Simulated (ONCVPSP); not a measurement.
# LDA (Perdew-Zunger) ONCV dataset for potassium, scalar-relativistic all-electron reference.

potassium, optimised norm-conserving Vanderbilt (ONCV), made with ONCVPSP 4.0.1 (LDA (Perdew-Zunger), scalar-relativistic). Core [Ne], reference 3s2 3p6 4s0.75 (charge +0.25). Waves: 3s+4s: rc 1.90 bohr, ncon 4, nbas 8, qcut 7.6 1/bohr, 2 projectors; 3p: rc 1.70 bohr, ncon 5, nbas 8, qcut 9 1/bohr, 2 projectors, debl 2.2 Ha; d scattering state at 0.16 Ha: rc 1.60 bohr, ncon 4, nbas 7, qcut 6.4 1/bohr, 2 projectors, debl 0.4 Ha. Local part: polynomial inside 1.10 bohr (lpopt 5, dvloc0 6 Ha). Core correction: polynomial model core, fcfact 0.7.

All-electron outer shells of the reference configuration (LDA (Perdew-Zunger), scalar-relativistic, ld1.x):

```json
{"shell": "3s", "level (eV)": "-36.56", "outermost node (bohr)": "0.48", "outermost maximum (bohr)": "1.07"}
{"shell": "3p", "level (eV)": "-20.21", "outermost node (bohr)": "0.45", "outermost maximum (bohr)": "1.15"}
{"shell": "4s", "level (eV)": "-3.41", "outermost node (bohr)": "1.58", "outermost maximum (bohr)": "3.88"}
```

Results:

| Property | Result |
| --- | --- |
| Cutoffs needed | 19 Ha and 28 Ha (the cutoffs (Ha) at which the residual kinetic energy of the hardest occupied pseudo-wave falls to 1 and 0.1 mHa per electron) |
| Ghost test | no bound ghost flagged; no localised positive-energy state flagged |
| Largest excitation error | -55 meV (all-electron minus pseudo) for 3s1 3p6 4s1, out of 4 test configurations |
| rms error of d²Exc/dni dnj | 2.43 mHa without and 0.50 mHa with the model core |

Generation and tests took about 2.1 s on one core of a shared server CPU.
